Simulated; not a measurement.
All-electron atom: Mt in [Rn] 5f14 6d7 7s2 (a chosen configuration; the ground configuration is not known). All-electron calculation, scalar-relativistic Kohn-Sham, BP86, spin-polarised, spherical densities, finite nucleus; open shells are filled with parallel spins first (spin-orbit coupling, left out, can overturn this in heavy ions); Fermi nuclear charge, rms radius 6.02 fm (estimated from 0.836 A^(1/3) + 0.57 fm). Program: a radial shooting solver on a logarithmic mesh with Libxc functionals. Some entries of the table are withheld. Estimate them.

orbital  occ.  eigenvalue (eV)  <1/r> (bohr^-1)
1s down     1        -178485.7            174.5
1s up       1        -178485.7            174.5
2s up       1        -35846.06            41.22
2s down     1        -35845.98            41.22
2p up       3        -27457.16            30.22
2p down     3        -27457.08            30.22
3s up       1        -9528.251            14.80
3s down     1        -9528.220            14.80
3p up       3        -7280.306            11.81
3p down     3        -7280.275            11.81
3d up       5        -5832.606            10.68
3d down     5        -5832.549            10.68
4s up       1        -2673.418            6.478
4s down     1        -2673.350            6.478
4p up       3        -1945.104            5.346
4p down     3        -1945.044            5.346
4d up       5        -1393.784            4.793
4d down     5        -1393.712            4.793
4f up       7        -870.1820            4.439
4f down     7        -870.1131            4.440
5s up       1        -669.2020            3.054
5s down     1        -669.0380            3.054
5p up       3        -429.0479            2.522
5p down     3        -428.9043            2.522
5d up       5        -231.3272            2.145
5d down     5        -231.1866            2.145
6s up       1        -112.3781            1.356
6s down     1        -111.7236            1.361
6p up       3         -51.2572            1.037
5f up       7              (1)              (2)
6p down     3         -50.0217            1.043
5f down     7              (3)              (4)
7s up       1          -8.7267           0.4771
7s down     1          -7.5895           0.4623
6d up       5          -6.6708           0.6595
6d down     2          -5.1636           0.6494

Answer. 
(1) 5f up eigenvalue (eV): -50.1655
(2) 5f up <1/r> (bohr^-1): 1.678
(3) 5f down eigenvalue (eV): -49.8586
(4) 5f down <1/r> (bohr^-1): 1.682

The calculation behind this took 0.41 s of wall time on one thread (processor not recorded).
